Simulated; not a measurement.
`CC[N](C)[Zr]([OH])([Cl])[Cl]`, relaxed with RKS PBE0-D4/def2-TZVP from a GFN2-xTB geometry. The force threshold is 0.005 eV/Å; the program also tests the step.

Charge 0, multiplicity 1. Zr: def2 effective core potential.

Start:

```xyz
17

C    -1.466   -0.264    0.928
C    -1.074    0.912   -0.003
N     0.209    0.691   -0.667
C     0.058   -0.043   -1.928
Zr    1.425   -0.363    0.520
O     1.552    0.386    2.226
Cl    0.951   -2.595    0.252
Cl    3.521   -0.196   -0.418
H    -1.531   -1.199    0.358
H    -2.436   -0.072    1.385
H    -0.715   -0.372    1.732
H    -1.866    1.063   -0.752
H    -0.991    1.829    0.601
H     1.056   -0.240   -2.351
H    -0.480   -1.005   -1.808
H    -0.500    0.568   -2.653
H     2.289    0.900    2.577
```

```csv
step,energy (eV),largest force (eV/Å),largest move (Å)
1,-33114.6724,1.757,0.000
2,-33115.0661,0.655,0.195
3,-33115.2499,0.590,0.194
4,-33115.3467,0.435,0.196
5,-33115.4184,0.205,0.200
6,-33115.4452,0.654,0.200
7,-33115.4770,0.144,0.092
8,-33115.4990,0.135,0.200
9,-33115.5066,0.713,0.195
10,-33115.5167,0.263,0.077
11,-33115.5284,0.207,0.200
12,-33115.5358,0.180,0.125
13,-33115.5420,0.201,0.134
14,-33115.5448,0.059,0.036
15,-33115.5458,0.040,0.054
16,-33115.5460,0.022,0.021
17,-33115.5461,0.016,0.020
18,-33115.5461,0.004,0.005
```

End:

```xyz
17

C    -2.123   -0.070    0.603
C    -0.944    0.822    0.249
N     0.172    0.112   -0.340
C    -0.056   -0.420   -1.668
Zr    2.011   -0.250    0.328
O     2.111    0.528    2.061
Cl    2.305   -2.604    0.366
Cl    3.535    0.738   -1.202
H    -2.551   -0.549   -0.280
H    -2.913    0.520    1.073
H    -1.818   -0.854    1.301
H    -1.273    1.611   -0.442
H    -0.587    1.325    1.152
H     0.858   -0.882   -2.065
H    -0.828   -1.197   -1.680
H    -0.340    0.374   -2.370
H     2.441    0.796    2.915
```

It took 56 s on 4 threads of an AMD EPYC 7R13 on a shared host and a share of an NVIDIA H100 80 GB, with 1.1 GiB of host memory at the peak.
